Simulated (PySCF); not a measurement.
Predicted microwave data (PBE0/pcSseg-1 in PySCF (dipole) on a GFN2-xTB geometry, gas phase) for one isomer of C7H13PSi:

| Quantity | Value |
| --- | --- |
| Rotational constants | A = 1736, B = 913.9, C = 612.8 MHz |
| Dipole components | \|μa\| = 1.59 D, \|μb\| = 1.35 D, \|μc\| = 0.56 D |
| Inertial defect | -19.33 u·Å² |
| κ | -0.46 |

Question: Which candidate fits, each taken in the one conformer that was computed?
A. `Cc1c([pH]c(c1C)[SiH3])C`
B. `[CH3:1][CH2:2][c:3]1[cH:4][c:5]([CH3:6])[cH:7][p:8]1[SiH3:9]` with C1–C2–C3–C4 105°
C. `[CH2:1]=[CH:2][C:3]1=[C:4]([SiH3:5])[CH2:6][CH2:7][P:8]1[CH3:9]` with C1–C2–C3–C4 -179°, C3–C4–C6–C7 -14°, C4–C6–C7–P8 21°, C6–C7–P8–C9 78°, C2–C3–P8–C7 -170°
D. `[CH3:1][CH2:2][P:3]1[CH:4]=[CH:5][CH:6]([SiH3:7])[CH:8]=[CH:9]1` with C1–C2–P3–C4 80°, C2–P3–C4–C5 134°, C4–C5–C6–Si7 86°, C5–C6–C8–C9 35°, C2–P3–C9–C8 -135°
E. `[CH3:1][SiH:2]([CH3:3])[P:4]1[CH:5]=[CH:6][CH2:7][CH:8]=[CH:9]1` with C1–Si2–P4–C5 173°, Si2–P4–C5–C6 -124°, C5–C6–C7–C8 28°, C6–C7–C8–C9 -28°, Si2–P4–C9–C8 123°
F. `[CH:1]#[C:2][P:3]([CH:4]1[CH2:5][CH2:6]1)[SiH:7]([CH3:8])[CH3:9]` with C2–P3–C4–C5 -30°, C2–P3–Si7–C8 -177°

Answer: A. It is Cc1[pH]c([SiH3])c(C)c1C, an asymmetric top. The candidates at the same level (rigid rotor, commonest isotopes):

```json
{"SMILES": "Cc1[pH]c([SiH3])c(C)c1C", "A (MHz)": "1736", "B (MHz)": "913.9", "C (MHz)": "612.8", "μa (D)": "1.59", "μb (D)": "1.35", "μc (D)": "0.56", "Δ (u·Å²)": "-19.33", "point group": "–", "rotor": "asymmetric top"}
{"SMILES": "CCP1C=CC([SiH3])C=C1", "A (MHz)": "2606", "B (MHz)": "682.3", "C (MHz)": "649.2", "μa (D)": "0.20", "μb (D)": "0.24", "μc (D)": "1.26", "Δ (u·Å²)": "-156.21", "point group": "C1", "rotor": "near-prolate asymmetric top"}
{"SMILES": "CCc1cc(C)cp1[SiH3]", "A (MHz)": "1282", "B (MHz)": "1050", "C (MHz)": "686.8", "μa (D)": "0.41", "μb (D)": "0.47", "μc (D)": "1.02", "Δ (u·Å²)": "-139.55", "point group": "C1", "rotor": "asymmetric top"}
{"SMILES": "C=CC1=C([SiH3])CCP1C", "A (MHz)": "1488", "B (MHz)": "999.7", "C (MHz)": "686.2", "μa (D)": "0.30", "μb (D)": "0.77", "μc (D)": "0.81", "Δ (u·Å²)": "-108.56", "point group": "C1", "rotor": "asymmetric top"}
{"SMILES": "C[SiH](C)P1C=CCC=C1", "A (MHz)": "2075", "B (MHz)": "771.3", "C (MHz)": "744.2", "μa (D)": "0.10", "μb (D)": "0.40", "μc (D)": "1.58", "Δ (u·Å²)": "-219.78", "point group": "C1", "rotor": "near-prolate asymmetric top"}
{"SMILES": "C#CP(C1CC1)[SiH](C)C", "A (MHz)": "1607", "B (MHz)": "886.3", "C (MHz)": "671.6", "μa (D)": "0.20", "μb (D)": "0.57", "μc (D)": "1.04", "Δ (u·Å²)": "-132.24", "point group": "C1", "rotor": "asymmetric top"}
```

`C#CP(C1CC1)[SiH](C)C` has C 10 % too high; `C[SiH](C)P1C=CCC=C1` has C 21 % too high; `C=CC1=C([SiH3])CCP1C` has A 14 % too low; `CCc1cc(C)cp1[SiH3]` has A 26 % too low; `CCP1C=CC([SiH3])C=C1` has A 50 % too high. No structure here is proved a minimum.

Cost: 6 timed runs behind this (PBE0/pcSseg-1 NMR shielding; inputs of 22 atoms) took 48 s to 2.7 min of wall time each (median 74 s), on one thread of Arm Neoverse N1 or Arm Neoverse V1 (where recorded). Some hosts were shared with other jobs.
